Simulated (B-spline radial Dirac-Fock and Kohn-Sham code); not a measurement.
The free neptunium atom: differential elastic cross section for electrons at 70.9 keV

These are calculated numbers from a B-spline atomic structure program; the model is relativistic (Dirac) partial waves in the static field of the Dirac-Fock atom with Furness-McCarthy exchange, without polarisation or absorption potentials.

```
θ (°)  dσ/dΩ (a₀²/sr)  Sherman function
    5            4.59             0.000
   10           0.518             0.000
   15           0.142            -0.001
   20          0.0539             0.001
   25          0.0247             0.010
   30          0.0130             0.024
   35         0.00766             0.043
   40         0.00487             0.063
   45         0.00331             0.077
   50         0.00237             0.081
   55         0.00179             0.071
   60         0.00140             0.046
   65         0.00113             0.007
   70        0.000943            -0.043
   75        0.000803            -0.102
   80        0.000697            -0.165
   85        0.000616            -0.230
   90        0.000552            -0.292
   95        0.000501            -0.349
  100        0.000460            -0.398
  105        0.000427            -0.439
  110        0.000400            -0.468
  115        0.000378            -0.487
  120        0.000360            -0.494
  125        0.000345            -0.491
  130        0.000333            -0.477
  135        0.000323            -0.454
  140        0.000315            -0.423
  145        0.000309            -0.384
  150        0.000304            -0.340
  155        0.000300            -0.290
  160        0.000297            -0.237
  165        0.000294            -0.180
  170        0.000293            -0.121
  175        0.000292            -0.061
```

The total elastic cross section is 1.39 a₀², the first transport cross section 0.0115 a₀² and the second, weighted with (3/2) sin²θ, 0.0235 a₀². The mean deflection is ⟨1 − cos θ⟩ = 0.00832, and 0.17 % of the collisions scatter beyond 90°.

Phase shifts modulo π (rad) for κ = −1 to −5: -1.096, 0.623, -0.106, -0.580, -0.920.
